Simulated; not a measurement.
Program: an electronic-structure code. Geometries: PBE0-D4/def2-TZVP. ΔE: electronic, gas phase. CCSD(T)/CBS is the MP2 limit (def2-TZVPP, def2-QZVPP) plus CCSD(T) − MP2 in def2-TZVPP, frozen cores. DFT in def2-TZVPP. HSE06 is defined as in plane-wave codes. Elements past krypton have def2 core potentials. For Ge, In outer-core shells are correlated without core-valence functions, which leaves a few kJ/mol of doubt a bond. Scalar relativity is left out up to krypton.

Consider the formal exchange of groups at a Ge–Al bond: `C#[C][AlH][GeH3]` + `[F][InH2]` → `[F][InH][GeH3]` + `C#[C][AlH2]`.

```json
{"level": "BLYP-D4", "ΔE (kJ/mol)": "-27.5", "difference from CCSD(T)/CBS": "-0.1"}
{"level": "ωB97M-V", "ΔE (kJ/mol)": "-26.2", "difference from CCSD(T)/CBS": "1.2"}
{"level": "revPBE", "ΔE (kJ/mol)": "-22.7", "difference from CCSD(T)/CBS": "4.7"}
{"level": "HSE06", "ΔE (kJ/mol)": "-22.4", "difference from CCSD(T)/CBS": "5.0"}
{"level": "BHLYP", "ΔE (kJ/mol)": "-28.8", "difference from CCSD(T)/CBS": "-1.4"}
{"level": "LC-ωPBE", "ΔE (kJ/mol)": "-20.1", "difference from CCSD(T)/CBS": "7.3"}
{"level": "RPA@PBE/def2-TZVPP", "ΔE (kJ/mol)": "-22.9", "difference from CCSD(T)/CBS": "4.5"}
{"level": "MP2/def2-SVP", "ΔE (kJ/mol)": "-30.3", "difference from CCSD(T)/CBS": "-2.9"}
{"level": "CCSD(T)/def2-SVP", "ΔE (kJ/mol)": "-29.2", "difference from CCSD(T)/CBS": "-1.8"}
{"level": "SCS-MP2/def2-TZVPP", "ΔE (kJ/mol)": "-28.7", "difference from CCSD(T)/CBS": "-1.3"}
{"level": "CCSD(T)/CBS", "ΔE (kJ/mol)": "-27.4", "difference from CCSD(T)/CBS": "0"}
```

Largest T1 diagnostic among the species: 0.016.

Leaving LDA and LC-ωPBE aside and taking each functional with its dispersion term where it has one, the values, not all of them listed here, spread over 7.6 kJ/mol, from BHLYP-D4 to revPBE-D4. LDA lies +3.8 kJ/mol from PBE without D4.

CCSD(T)/CBS has its own doubt, a few kJ/mol and more with outer-core shells, so smaller differences from it don't rank the levels.

Wall-clock times of runs on species here (4 to 9 atoms): revPBE-D4/def2-TZVPP single point (4 runs), 0.8 to 2.9 s each; PBE0-D4/def2-TZVPP single point (4 runs), 0.9 to 6.5 s each; CCSD(T)/def2-SVP single point (4 runs), 0.65 to 11 s each; B97M-V/def2-TZVPP single point (4 runs), 2.1 to 15 s each; MP2/def2-QZVPP single point (2 runs), 6.5 to 32 s each; PBE0-D4/def2-TZVP vibrational analysis (4 runs), 18 s to 3.4 min each. They ran on 2 threads of Arm Neoverse V1 (where recorded). Some hosts were shared, so the times are rough. The program was a development build.
